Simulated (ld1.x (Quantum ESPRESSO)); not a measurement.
## cobalt (Co): PAW pseudisation with LDA (PZ), scalar-relativistic reference atom.

ld1.x (Quantum ESPRESSO) 7.5 was run on this input:

```
&input
   title='Co', zed=27., rel=1, dft='PZ', iswitch=3,
   config='[Ar] 3d7 4s1 4p1',
   nld=3, rlderiv=3.25, eminld=-3.0, emaxld=5.0, deld=0.02
 /
 &inputp
   pseudotype=3, lpaw=.true., tm=.true., lloc=-1, rcloc=2.10,
   nlcc=.true., new_core_ps=.true., rcore=0.75,
   which_augfun='BESSEL', rmatch_augfun=1.10,
   file_pseudopw='Co.UPF', file_wfcaegen='ae.wfc', file_wfcncgen='nc.wfc', file_beta='beta', file_chi='chi', file_wfcusgen='us.wfc'
 /
6
4S  1  0   1.00   0.00  2.05  2.70  0.0
4S  1  0   0.00   0.30  2.05  2.70  0.0
4P  2  1   1.00   0.00  2.15  3.00  0.0
4P  2  1   0.00   1.95  2.15  3.00  0.0
3D  3  2   7.00   0.00  1.10  1.45  0.0
3D  3  2   0.00   1.05  1.10  1.45  0.0
 &test
   configts(1)='3d7 4s1 4p1'
 /
```

Command:

```bash
ld1.x < Co.in > Co.out
```

Resulting log (shortened: banner, matrices, multipoles, cross overlaps and the repeated all-electron block are left out):

```
Program LD1 v.7.5
     --------------------------- All-electron run ----------------------------

     Co
     scalar relativistic calculation

     atomic number is 27.00
     dft =PZ   lsd =0 sic =0 latt =0  beta=0.20 tr2=1.0E-14
     Exchange-correlation= PZ
                           (   1   1   0   0   0   0   0)
     mesh =1193 r(mesh) =  99.89935 a.u. xmin = -7.00 dx = 0.01250
     1 Ry =  13.60569312 eV, c = 137.03599908

     n l     nl                  e(Ry)          e(Ha)          e(eV)
     1 0     1S 1( 2.00)      -557.0165      -278.5083     -7578.5959
     2 0     2S 1( 2.00)       -66.0640       -33.0320      -898.8466
     2 1     2P 1( 6.00)       -56.6831       -28.3416      -771.2130
     3 0     3S 1( 2.00)        -7.6226        -3.8113      -103.7109
     3 1     3P 1( 6.00)        -4.9506        -2.4753       -67.3564
     3 2     3D 1( 7.00)        -0.7532        -0.3766       -10.2476
     4 0     4S 1( 1.00)        -0.5026        -0.2513        -6.8381
     4 1     4P 1( 1.00)        -0.1661        -0.0831        -2.2602

     final scf error:  8.2E-15 reached in  28 iterations

     Etot =   -2781.221798 Ry,   -1390.610899 Ha,  -37840.450296 eV

     Ekin =    2815.882325 Ry,    1407.941162 Ha,   38312.030783 eV
     Encl =   -6664.328167 Ry,   -3332.164084 Ha,  -90672.803914 eV
     Eh   =    1180.893753 Ry,     590.446876 Ha,   16066.878013 eV
     Exc  =    -113.669709 Ry,     -56.834854 Ha,   -1546.555178 eV

     normalization and overlap integrals

     s(1S/1S) =  1.000000  <r> =   0.0563  <r2> =    0.0043  r(max) =   0.0370
     s(2S/2S) =  1.000000  <r> =   0.2560  <r2> =    0.0774  r(max) =   0.2131
     s(2P/2P) =  1.000000  <r> =   0.2252  <r2> =    0.0623  r(max) =   0.1723
     s(3S/3S) =  1.000000  <r> =   0.7753  <r2> =    0.6949  r(max) =   0.6731
     s(3P/3P) =  1.000000  <r> =   0.8171  <r2> =    0.7891  r(max) =   0.6816
     s(3D/3D) =  1.000000  <r> =   1.0592  <r2> =    1.5074  r(max) =   0.6648
     s(4S/4S) =  1.000000  <r> =   2.7869  <r2> =    9.0353  r(max) =   2.2629
     s(4P/4P) =  1.000000  <r> =   4.0063  <r2> =   19.1881  r(max) =   3.0546

     ------------------------ End of All-electron run ------------------------

     --------------------- Generating PAW atomic setup --------------------

      Generating local potential from pseudized AE potential:
      Matching radius rcloc =   2.1000

      Local pseudo, rcloc= 2.126 Estimated cut-off energy=     5.38 Ry

      Computing core charge for nlcc:

       r > 0.75 : true rho core
      Core charge pseudized with two Bessel functions
      Integrated core pseudo-charge :   9.66
      Wfc-us  4S rcutus= 2.730  Estimated cut-off energy=     6.29 Ry
      Wfc-us  4S rcutus= 2.730  Estimated cut-off energy=     8.54 Ry
      Wfc-us  4P rcutus= 3.017  Estimated cut-off energy=     8.21 Ry
      Wfc-us  4P rcutus= 3.017  Estimated cut-off energy=    16.12 Ry
      Wfc-us  3D rcutus= 1.461  Estimated cut-off energy=    54.40 Ry
      Wfc-us  3D rcutus= 1.461  Estimated cut-off energy=    90.11 Ry

     Required augmentation: BESSEL   radius:    1.100000
     Suggested rho cutoff for augmentation:  80.61 Ry

     Estimated PAW energy = -156.350057 Ryd

     ------------------- End of pseudopotential generation -------------------

     Computing logarithmic derivative in   3.23146
     Computing logarithmic derivative in   3.23146
     Computing the partial wave expansion
     R is outside the sphere for l=    0 j= 0.00
     R is outside the sphere for l=    0 j= 0.00
     R is outside the sphere for l=    1 j= 0.00
     R is outside the sphere for l=    1 j= 0.00
     R is outside the sphere for l=    2 j= 0.00
     R is outside the sphere for l=    2 j= 0.00

     ---------------------- Testing the pseudopotential ----------------------

     Co
     scalar relativistic calculation

     atomic number is 27.00   valence charge is  9.00
     dft = SLA  PZ   NOGX NOGC   lsd =0 sic =0 latt =0  beta=0.20 tr2=1.0E-14
     mesh =1193 r(mesh) =  99.89935 xmin = -7.00 dx = 0.01250

     n l     nl             e AE (Ry)        e PS (Ry)    De AE-PS (Ry)
     3 2     3D   1( 7.00)       -0.75319       -0.75319        0.00000
     1 0     4S   1( 1.00)       -0.50259       -0.50259        0.00000
     2 1     4P   1( 1.00)       -0.16612       -0.16613        0.00000

     eps = 2.6E-15  iter =  4

     Etot =   -2781.221798 Ry,   -1390.610899 Ha,  -37840.450296 eV
     Etotps =  -156.350049 Ry,     -78.175024 Ha,   -2127.250780 eV

     Ekin =     117.059350 Ry,      58.529675 Ha,    1592.673593 eV
     Encl =    -214.451599 Ry,    -107.225799 Ha,   -2917.762644 eV
     Ehrt =      54.711904 Ry,      27.355952 Ha,     744.393380 eV
     Ecxc =    -113.669704 Ry,     -56.834852 Ha,   -1546.555109 eV
     (Ecc =     -18.579750 Ry,      -9.289875 Ha,    -252.790378 eV)

     ---------------------- End of pseudopotential test ----------------------
```

Generation and configuration tests took about 2.7 s on one core of a shared server CPU.
